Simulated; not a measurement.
`[NH2][Al]1[CH2][O]1` + H₂Te → `[TeH][Al]1[CH2][O]1` + NH₃ at 500 K and 1 bar (ligand exchange at the Al–N bond).

Gas-phase electronic energies from the program, PBE0-D4/def2-TZVP geometries. CCSD(T)/CBS is the MP2 limit (def2-TZVPP, def2-QZVPP) plus CCSD(T) − MP2 in def2-TZVPP, frozen cores. This one scheme is used for every species. def2 core potentials past Kr. For Te outer-core shells are correlated without core-valence functions, which leaves a few kJ/mol of doubt a bond. One conformer a species, not always the lowest.

| species | CCSD(T)/CBS energy (Eh) | H − E (kJ/mol) | S (J/(mol·K)) |
| --- | --- | --- | --- |
| `[NH2][Al]1[CH2][O]1` | -412.35914 | 182.1 | 354.1 |
| H₂Te | -268.91024 | 48.9 | 247.6 |
| `[TeH][Al]1[CH2][O]1` | -624.77523 | 134.8 | 387.6 |
| NH₃ | -56.50880 | 108.2 | 211.8 |

H − E and S are ideal-gas, rigid-rotor, harmonic terms from PBE0-D4/def2-TZVP, for one conformer and one mirror image of each species. 1 Eh = 2625.50 kJ/mol, R = 8.31446 J/(mol·K).

Problem. By hand: ΔE, ΔH, ΔS and ΔG.

Solution. ΔE = (-624.77523) + (-56.50880) − (-412.35914) − (-268.91024) = -0.01465 Eh = -38.5 kJ/mol. Δ(H − E) = 134.8 + 108.2 − 182.1 − 48.9 = 12.0, so ΔH = -26.5 kJ/mol. ΔS = 387.6 + 211.8 − 354.1 − 247.6 = -2.3 J/(mol·K). ΔG = -26.5 − 500 × (-2.3)/1000 = -25.4 kJ/mol.

Problem. By hand: the equilibrium constant, and the temperature at which ΔG would vanish if ΔH and ΔS stayed fixed.

Solution. log₁₀ K = −ΔG/(RT ln 10) = 2.7. ΔG = 0 at ΔH/ΔS = 11522 K, far beyond where these terms or the molecules hold.

The number of gas molecules stays the same, so ΔS is small and ΔH decides. A doubt of 5 kJ/mol in ΔE shifts log₁₀ K by 0.5 here. Other conformers and mirror images would add mixing entropy, several J/(mol·K) or more a flexible species. These are equilibria of isolated gas molecules and say nothing of rates. Largest T1 diagnostic: 0.014 (customary marks: 0.02 for closed shells, 0.045 for open ones).

Wall-clock times of runs on species here (3 to 8 atoms): PBE0-D4/def2-TZVPP single point (4 runs), 0.25 to 2.9 s each; CCSD(T)/def2-QZVPP single point (2 runs), 3 to 10 s each; PBE0-D4/def2-TZVP relaxation (4 runs), 1.4 to 30 s each; MP2/def2-QZVPP single point (2 runs), 14 to 16 s each; CCSD(T)/def2-TZVPP single point (4 runs), 0.75 to 69 s each; PBE0-D4/def2-TZVP vibrational analysis (4 runs), 1.5 to 96 s each. They ran on 2 threads of various AMD EPYC, Arm Neoverse and Intel Xeon processors (where recorded). Some hosts were shared, so the times are rough. The program was a development build.
